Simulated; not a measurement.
Bk II, configuration [Rn] 5f9 7s1.

Calculated with a radial shooting solver on a logarithmic mesh with Libxc functionals: Dirac Kohn-Sham, Slater X-alpha with alpha = 0.552, spin-unpolarised, spherical densities, finite nucleus; open shells fill j = l - 1/2 first; Fermi nuclear charge, rms radius 5.82 fm (estimated from 0.836 A^(1/3) + 0.57 fm).

Energy parts (hartree):
part                   energy
total             -32086.5704
kinetic            40450.4406
electron-nucleus  -83968.4796
Hartree            11846.1509
exchange            -414.6823

Orbitals (lengths in bohr, moments of r in powers of bohr; r(90%) holds 90 % of the orbital's charge):
orbital  occ.  eigenvalue (hartree)       <r^4>      <r^2>  r(90%)  small-component weight
1s1/2       2             -4829.020   1.480e-07  0.0002255  0.0235                1.44e-01
2s1/2       2             -919.5662  0.00001955   0.003292  0.0828                3.43e-02
2p1/2       2             -889.4357  0.00001096   0.002237  0.0713                3.45e-02
2p3/2       4             -706.6802  0.00002271   0.003396  0.0858                2.85e-02
3s1/2       2             -235.7382   0.0006951    0.02136   0.201                1.18e-02
3p1/2       2             -221.7411   0.0005821    0.01905   0.193                1.18e-02
3p3/2       4             -179.1037   0.0009883    0.02512   0.220                1.01e-02
3d3/2       4             -156.8570   0.0006171    0.01873   0.196                9.95e-03
3d5/2       6             -148.4818   0.0007155    0.02032   0.204                9.52e-03
4s1/2       2             -61.75255     0.01379    0.09809   0.422                4.39e-03
4p1/2       2             -55.30757     0.01382    0.09708   0.423                4.29e-03
4p3/2       4             -43.90775     0.02223     0.1237   0.476                3.60e-03
4d3/2       4             -33.64758     0.02263     0.1214   0.480                3.39e-03
4d5/2       6             -31.59570     0.02570     0.1296   0.496                3.23e-03
4f5/2       6             -18.08043     0.02515     0.1198   0.494                2.88e-03
4f7/2       8             -17.52433     0.02672     0.1236   0.502                2.82e-03
5s1/2       2             -14.07872      0.2324     0.4075   0.851                1.49e-03
5p1/2       2             -11.46665      0.2720     0.4370   0.887                1.39e-03
5p3/2       4              -8.58503      0.4447     0.5581    1.00                1.14e-03
5d3/2       4              -4.75473      0.7155     0.6885    1.13                9.26e-04
5d5/2       6              -4.32813      0.8288     0.7400    1.17                8.69e-04
5f5/2       6              -0.27245       11.68      2.066    2.10                4.09e-04
5f7/2       3              -0.22194       16.37      2.336    2.24                3.82e-04
6s1/2       2              -2.11076       5.886      2.013    1.91                3.54e-04
6p1/2       2              -1.35136       9.898      2.554    2.18                2.79e-04
6p3/2       4              -0.91489       20.43      3.627    2.62                1.95e-04
7s1/2       1              -0.29460       384.8      15.90    5.48                4.06e-05

The highest occupied level is 5f7/2 at -6.039 eV. Summed over all electrons, <r^2> = 74.32 bohr^2, which gives a Langevin (diamagnetic) susceptibility term of -58.9 x 10^-6 cm^3/mol. For comparison, the ionisation energy in NIST's Atomic Spectra Database is 11.9 eV (semi-empirical). In exact Kohn-Sham theory the highest level is minus the ionisation energy, but local and semilocal functionals leave it too shallow, through self-interaction and a potential that decays too fast; potentials with the right tail come closer.

Beside tabulated values, note that spin-unpolarised runs miss the spin-polarisation part of the exchange energy of open shells.

Cost: the calculation behind this took 0.26 s (wall time) on one thread (processor not recorded).
